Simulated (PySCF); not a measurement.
**Ionisation energy of Pu⁸⁸⁺ by level of theory**

Pu⁸⁸⁺ [He] 2s2 2p2 [2p1/2^2, M_J = 0] → Pu⁸⁹⁺ [He] 2s2 2p1 [2p1/2^1, M_J = 1/2], as a difference of total energies. Computed with PySCF 2.14 in an uncontracted even-tempered set (16 s from 90 bohr⁻², ratio 2.4; 13 p from 120 bohr⁻², ratio 2.4; 5 d from 370 bohr⁻², ratio 2.6; 4 f from 560 bohr⁻², ratio 2.6), with the two-component X2C-1e Hamiltonian. Correlated levels: nothing frozen; the 20 highest virtual spinors dropped. "Screened" scales the spin-orbit matrix elements by Boettger's factors to mimic the two-electron term; Breit and QED terms are absent.

```csv
method,ionisation energy (eV)
GHF (spin-free),29571.9
GMP2 (spin-free),29572.5
GHF (screened spin-orbit),32853.3
GMP2 (screened spin-orbit),32855.4
```

Q: How much does correlation contribute at GMP2 (screened spin-orbit)?

A: 32855.4 − (32853.3) = 2.1 eV, measured against GHF (screened spin-orbit).

For this ion Breit and QED terms and the two-electron picture change, all absent here, outweigh the correlation shift from GHF to GMP2.

The spin-free rows relax to the high-spin LS determinant and lack the spin-orbit shift.

The labels give the starting determinants; with spin-orbit coupling the two ends relaxed to ⟨J²⟩ = 0.00, ⟨L²⟩ = 1.33, ⟨S²⟩ = 1.33 and ⟨J²⟩ = 0.75, ⟨L²⟩ = 2.00, ⟨S²⟩ = 0.75.

For comparison: 32800 ± 300 eV (theoretical estimate listed by NIST; NIST Atomic Spectra Database, ionization energies).
